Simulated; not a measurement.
Reactions of C₂H₇NSi, SMILES `CN=C[SiH3]`.

Computed with an electronic-structure code on PBE0-D4/def2-TZVP structures; ΔE is electronic, products minus reactants. CCSD(T)/CBS adds triple-zeta CCSD(T) − MP2 to the extrapolated MP2 energy (def2 sets, frozen cores). This one scheme is used for every species. Double bonds are as drawn, so ΔE can hold a change between cis and trans. Functionals use def2-TZVPP. def2 core potentials past Kr. For Se, Sn outer-core shells are correlated without core-valence functions, which leaves a few kJ/mol of doubt a bond. Scalar relativity is left out up to krypton. One conformer a species, not always the lowest. Close contacts that the SMILES don't draw, and that count in the energies: H···Al 1.98 Å in `[CH3][AlH][SiH2]S[SiH3]`.

```csv
reaction,PBE-D4 (kJ/mol),CCSD/CBS(def2) (kJ/mol),CCSD(T)/CBS(def2) (kJ/mol)
`C/N=C\[SiH3]` + `FB[SeH]` → `C[Se]BF` + `N=C[SiH3]`,-10,-18,-18
`C/N=C\[SiH3]` + `[OH][Sn][O][SiH3]` → `[SiH3][O][Sn][O][SiH3]` + `C=NC`,-103,-128,-124
`C/N=C\[SiH3]` + `N[SiH2]S` → `[SiH3]N[SiH2]S` + `C=NC`,-64,-80,-78
`C/N=C\[SiH3]` + `OB(O)O[SiH3]` → `OB(O[SiH3])O[SiH3]` + `C=NC`,-79,-99,-95
`C/N=C\[SiH3]` + `CO[Si](N)(O)[SiH3]` → `N[Si](O)([SiH3])O[SiH3]` + `C/C=N/C`,-184,-208,-204
`C/N=C\[SiH3]` + `[CH3][AlH][SiH2]S` → `[CH3][AlH][SiH2]S[SiH3]` + `C=NC`,-102,-97,-100
`C/N=C\[SiH3]` → `C=C(N)[SiH3]`,-41,-43,-42
`C/N=C\[SiH3]` + `c1ccoc1` → `Cc1ccco1` + `N=C[SiH3]`,-33,-42,-40
`C/N=C\[SiH3]` → `C=NC` + `[SiH2]`,225,211,217
`C/N=C\[SiH3]` + CH₃NH₂ → `C/N=C/NC` + SiH₄,-40,-29,-29
```

Largest T1 diagnostic: 0.016, for `[OH][Sn][O][SiH3]`.

Wall-clock times of runs on species here (3 to 15 atoms): PBE-D4/def2-TZVPP single point (23 runs), 0.3 to 7 s each on 2 to 4 threads, plus one NVIDIA H100 GPU for 4 of the runs; PBE0-D4/def2-TZVP vibrational analysis (18 runs), 0.9 s to 4.6 min each on 2 to 4 threads, plus one NVIDIA H100 GPU for 2 of the runs. They ran on various AMD EPYC, Arm Neoverse and Intel Xeon processors (where recorded). Some hosts and some GPUs were shared with other jobs. The program was a development build.
